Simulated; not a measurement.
`CC[O][Zn][Cl]` + H–F → `[F][Zn][Cl]` + ethanol at 400 K and 1 bar (ligand exchange at a Zn–O bond).

Calculated with an electronic-structure code (gas phase, PBE0-D4/def2-TZVP geometries, no zero-point term in ΔE). CCSD(T)/CBS is the MP2 limit (def2-TZVPP, def2-QZVPP) plus CCSD(T) − MP2 in def2-TZVPP, frozen cores. This one scheme is used for every species. Scalar relativity is left out up to krypton. One conformer a species, not always the lowest.

```tsv
species	CCSD(T)/CBS energy (Eh)	H − E (kJ/mol)	S (J/(mol·K))
`CC[O][Zn][Cl]`	-2392.51110	218.8	397.5
H–F	-100.39570	36.5	182.2
`[F][Zn][Cl]`	-2338.03728	27.3	287.2
`CCO`	-154.88256	231.6	290.7
```

H − E and S are ideal-gas, rigid-rotor, harmonic terms from PBE0-D4/def2-TZVP, for one conformer and one mirror image of each species. 1 Eh = 2625.50 kJ/mol, R = 8.31446 J/(mol·K).

**Question.** By hand: ΔE, ΔH, ΔS and ΔG.

**Answer.** ΔE = (-2338.03728) + (-154.88256) − (-2392.51110) − (-100.39570) = -0.01304 Eh = -34.2 kJ/mol. Δ(H − E) = 27.3 + 231.6 − 218.8 − 36.5 = 3.6, so ΔH = -30.6 kJ/mol. ΔS = 287.2 + 290.7 − 397.5 − 182.2 = -1.8 J/(mol·K). ΔG = -30.6 − 400 × (-1.8)/1000 = -29.9 kJ/mol.

**Question.** By hand: the equilibrium constant, and the temperature at which ΔG would vanish if ΔH and ΔS stayed fixed.

**Answer.** log₁₀ K = −ΔG/(RT ln 10) = 3.9. ΔG = 0 at ΔH/ΔS = 17000 K, far beyond where these terms or the molecules hold.

The number of gas molecules stays the same, so ΔS is small and ΔH decides. A doubt of 5 kJ/mol in ΔE shifts log₁₀ K by 0.7 here. Other conformers and mirror images would add mixing entropy, several J/(mol·K) or more a flexible species. Modes under 60 cm⁻¹, often nearly free rotors, make the harmonic entropy too high. These are equilibria of isolated gas molecules and say nothing of rates. Largest T1 diagnostic: 0.016 (customary marks: 0.02 for closed shells, 0.045 for open ones).

Wall times of runs on species here (2 to 10 atoms): CCSD(T)/def2-QZVPP single point, 0.75 s on 2 threads; PBE0-D4/def2-TZVPP single point (4 runs), 0.15 to 4.8 s each on 2 to 4 threads; PBE0-D4/def2-TZVP relaxation (4 runs), 0.76 to 59 s each on 2 to 4 threads; MP2/def2-QZVPP single point, 15 s on 2 threads; CCSD(T)/def2-TZVPP single point (2 runs), 0.25 to 30 s each on 2 threads; PBE0-D4/def2-TZVP vibrational analysis (4 runs), 1.2 s to 3.3 min each on 2 to 4 threads. The processor was Arm Neoverse V1 (where recorded). Some hosts were shared, so the times are rough. The program was a development build.
